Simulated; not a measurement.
Ga(F)3(NH3) (F₃GaH₃N), SMILES N.[F][Ga]([F])[F] (of its parts, which are bonded in the computed structure), neutral, multiplicity 1.

Geometry optimised at r2SCAN-D4/def2-SVP. The structure was generated by enumeration; whether it is a known compound was not checked.

Two levels are set side by side: PBE/def2-SVPD and PBE0/def2-SVPD. Energy differences of separate SCF runs at the same geometry; the states with an electron removed or added have multiplicity 2 and 2. Differences are taken from unrounded values.

```
quantity                            PBE0
---------------------------------  -----
vertical ionisation energy (eV)    12.85
vertical singlet–triplet gap (eV)   8.02
```

What does PBE give, and how far is it from PBE0? (The exact figures need the calculation; the answer reports its results.)


```tsv
quantity	PBE	PBE minus PBE0
vertical ionisation energy (eV)	11.95	-0.90
vertical singlet–triplet gap (eV)	6.90	-1.12
```
